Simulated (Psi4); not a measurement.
C₃H₇, charge -1, singlet, geometry from GFN2-xTB (a gas-phase anion, which may not be bound at this level); CCSD/6-31G (Psi4).

Starting point, a job that works:

Psi4 was given this input:
```
memory 2 GB

molecule mol {
-1 1
  C     0.001860    0.104490    0.566404
  C    -0.001727    1.417715   -0.192030
  C     0.000064   -1.228257   -0.251914
  H    -0.880850    0.061189    1.229917
  H     0.889157    0.062525    1.223858
  H     0.002932   -2.122887    0.388569
  H     0.885480    1.388919   -0.898346
  H    -0.893705    1.387576   -0.892255
  H    -0.884828   -1.271172   -0.890228
  H     0.880630   -1.269840   -0.896272
}

set basis 6-31g
set reference rhf

energy('ccsd')
print_variables()
```

It converges to -117.81674 Eh.

Edit:
```diff
-molecule mol {
+molecule {
 -1 1
-  C     0.001860    0.104490    0.566404
-  C    -0.001727    1.417715   -0.192030
-  C     0.000064   -1.228257   -0.251914
-  H    -0.880850    0.061189    1.229917
-  H     0.889157    0.062525    1.223858
-  H     0.002932   -2.122887    0.388569
-  H     0.885480    1.388919   -0.898346
-  H    -0.893705    1.387576   -0.892255
-  H    -0.884828   -1.271172   -0.890228
-  H     0.880630   -1.269840   -0.896272
+  C     0.00186015    0.10449024    0.56640373
+  C    -0.00172720    1.41771511   -0.19203030
+  C     0.00006446   -1.22825686   -0.25191409
+  H    -0.88084995    0.06118922    1.22991746
+  H     0.88915671    0.06252487    1.22385812
+  H     0.00293214   -2.12288703    0.38856881
+  H     0.88547984    1.38891864   -0.89834554
+  H    -0.89370483    1.38757606   -0.89225478
+  H    -0.88482823   -1.27117245   -0.89022816
+  H     0.88062988   -1.26984023   -0.89627193
 }
 set basis 6-31g
-set reference rhf
+set ccenergy maxiter 3
```

Q: Predict the outcome of the edited job.

A: The coupled-cluster iterations are capped too low. The run stops with an error: `Fatal Error: Coupled Cluster wave function not converged.`.

Edit:
```diff
 set reference rhf
+set scf_type rijcosx
```

Q: What does the program do after this edit?

A: scf_type has a value that isn't offered. The program stops before any SCF cycle: `Fatal Error: RIJCOSX is not a valid choice`.

Edit:
```diff
 -1 1
-  C     0.001860    0.104490    0.566404
-  C    -0.001727    1.417715   -0.192030
-  C     0.000064   -1.228257   -0.251914
-  H    -0.880850    0.061189    1.229917
-  H     0.889157    0.062525    1.223858
-  H     0.002932   -2.122887    0.388569
-  H     0.885480    1.388919   -0.898346
-  H    -0.893705    1.387576   -0.892255
-  H    -0.884828   -1.271172   -0.890228
-  H     0.880630   -1.269840   -0.896272
+C     0.00186015    0.10449024    0.56640373
+C    -0.00172720    1.41771511
+C     0.00006446   -1.22825686   -0.25191409
+H    -0.88084995    0.06118922    1.22991746
+H     0.88915671    0.06252487    1.22385812
+H     0.00293214   -2.12288703    0.38856881
+H     0.88547984    1.38891864   -0.89834554
+H    -0.89370483    1.38757606   -0.89225478
+H    -0.88482823   -1.27117245   -0.89022816
+H     0.88062988   -1.26984023   -0.89627193
 }
```

Q: Predict the outcome of the edited job.

A: The z coordinate of atom 2 was lost. The program stops before any SCF cycle: `qcelemental.exceptions.MoleculeFormatError: Unprocessable Molecule remnants under [psi4, xyz, xyz+, psi4+]:`.

Edit:
```diff
 molecule mol {
--1 1
+1 -1
```

Q: What happens when this is run?

A: Charge and multiplicity are swapped. The program stops before any SCF cycle: `qcelemental.exceptions.MoleculeFormatError: Unprocessable Molecule remnants under [psi4, xyz, xyz+, psi4+]:`.
